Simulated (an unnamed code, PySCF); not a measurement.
## Tl(CH3)2(OH) in two programs

Tl(CH3)2(OH) (singlet), relaxed with PySCF 2.14.0, RKS TPSS, Tl def2-SVP with ECP60, C def2-SVP, H def2-SVP, O def2-SVP; non-relativistic Hamiltonian with scalar-relativistic core potentials where named; density fitting; no spin-orbit coupling:

```xyz
11

Tl    0.0728    0.0723    0.0419
C     2.2211   -0.4555   -0.0077
H     2.4380   -0.8181   -1.0247
H     2.8505    0.4123    0.2384
H     2.3565   -1.2686    0.7212
C    -1.5251    1.6193    0.0557
H    -1.7700    1.8596   -0.9923
H    -2.4075    1.2052    0.5681
H    -1.1596    2.5192    0.5748
O    -0.7874   -1.8950    0.0973
H    -1.7611   -1.8328    0.1297
```

There the HOMO–LUMO gap is 4.17 eV. 

The same geometry by the unnamed code (PBE, PAW, a periodic box with 9 Å of vacuum):

```tsv
spin-orbit coupling	gap (eV)	largest force component (eV/Å)
without	4.00	0.29
```

(1) What does the run with spin-orbit coupling give?

The spin-orbit runs use fully relativistic datasets of their own, so changes of a few hundredths of an eV needn't come from the coupling.

No frequency check is given that shows the relaxed geometry to be a minimum.

The two programs differ in functional, so their gaps don't test each other.

## Answers

(1) gap (eV): 4.02, largest force component (eV/Å): 0.25. It took 21 s on 2 threads of Intel(R) Xeon(R) Platinum 8375C CPU @ 2.90GHz (Ice Lake), on a shared host, peak memory 2.5 GiB.
